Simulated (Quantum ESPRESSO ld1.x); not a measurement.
Results of a calculation; reference values are marked as such.
All-electron atom: the mendelevium ion Md88+ in [Ne] 3s2 3p1. Code: ld1.x of Quantum ESPRESSO 7.5. Model: Dirac Kohn-Sham, relativistic LDA (MacDonald-Vosko exchange, VWN5 correlation), spin-unpolarised, spherical densities, point nucleus; open shells fill j = l - 1/2 first.

Radial electron density D(r) = 4 pi r^2 rho(r):

```
   r/bohr * D(r) (the largest magnitude, 166, reaches the edge; | marks zero)
0.0008493 |          *
 0.001054 |             *
 0.001298 |                *
 0.001611 |                     *
 0.001999 |                          *
 0.002461 |                               *
 0.003055 |                                     *
 0.003791 |                                           *
 0.004705 |                                                *
 0.005793 |                                                    *
  0.00719 |                                                     *
 0.008923 |                                                   *
  0.01107 |                                                *
  0.01363 |                                            *
  0.01692 |                                          *
    0.021 |                                            *
  0.02607 |                                                 *
  0.03209 |                                                      *
  0.03983 |                                                     *
  0.04943 |                                            *
  0.06086 |                               *
  0.07554 |                   *
  0.09375 |              *
   0.1164 |           *
   0.1433 |       *
   0.1778 |  *
   0.2207 |*
   0.2739 *
   0.3372 *
   0.4185 *
```

D(r) has 2 maxima, at r = 0.00708, 0.0353 bohr, and minima at 0.0172 bohr, inside which lie 2.23 electrons.

The run behind this took 0.61 s (wall time) on one thread of Intel Xeon at 2.6 GHz. The host was shared with other jobs.
